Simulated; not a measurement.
The numbers below are computed, except where a source is named.
Problem. Fr+, configuration [Rn] (the NIST ground configuration). Level of theory: Dirac Kohn-Sham, PBE, spin-unpolarised, spherical densities, point nucleus (a radial shooting solver on a logarithmic mesh with Libxc functionals). Some entries of the table are withheld. Estimate them.

| orbital | occ. | eigenvalue (eV) | <r> (bohr) |
|---|---|---|---|
| 1s1/2 | 2 | -101216.7 | 0.01479 |
| 2s1/2 | 2 | -18501.12 | 0.06144 |
| 2p1/2 | 2 | (1) | 0.05011 |
| 2p3/2 | 4 | (2) | 0.05967 |
| 3s1/2 | 2 | -4566.534 | 0.1598 |
| 3p1/2 | 2 | (3) | 0.1506 |
| 3p3/2 | 4 | (4) | 0.1679 |
| 3d3/2 | 4 | -3081.845 | 0.1453 |
| 3d5/2 | 6 | -2944.303 | 0.1505 |
| 4s1/2 | 2 | (5) | 0.3499 |
| 4p1/2 | 2 | -968.9759 | 0.3495 |
| 4p3/2 | 4 | -801.9198 | 0.3849 |
| 4d3/2 | 4 | -577.2602 | (6) |
| 4d5/2 | 6 | -546.1950 | (7) |
| 4f5/2 | 6 | -252.5358 | 0.3945 |
| 4f7/2 | 8 | -244.9179 | 0.4002 |
| 5s1/2 | 2 | -226.0396 | 0.7505 |
| 5p1/2 | 2 | (8) | 0.7893 |
| 5p3/2 | 4 | (9) | 0.8719 |
| 5d3/2 | 4 | -65.4870 | 1.017 |
| 5d5/2 | 6 | -60.5242 | 1.049 |
| 6s1/2 | 2 | -33.5229 | 1.764 |
| 6p1/2 | 2 | -20.7850 | 2.044 |
| 6p3/2 | 4 | -16.1735 | 2.323 |

Solution. 
(1) 2p1/2 eigenvalue (eV): -17802.80
(2) 2p3/2 eigenvalue (eV): -14892.56
(3) 3p1/2 eigenvalue (eV): -4250.718
(4) 3p3/2 eigenvalue (eV): -3590.323
(5) 4s1/2 eigenvalue (eV): -1108.534
(6) 4d3/2 <r> (bohr): 0.3850
(7) 4d5/2 <r> (bohr): 0.3960
(8) 5p1/2 eigenvalue (eV): -174.8772
(9) 5p3/2 eigenvalue (eV): -139.1025

Time and hardware: the run behind this needed 0.17 s on one thread (processor not recorded).
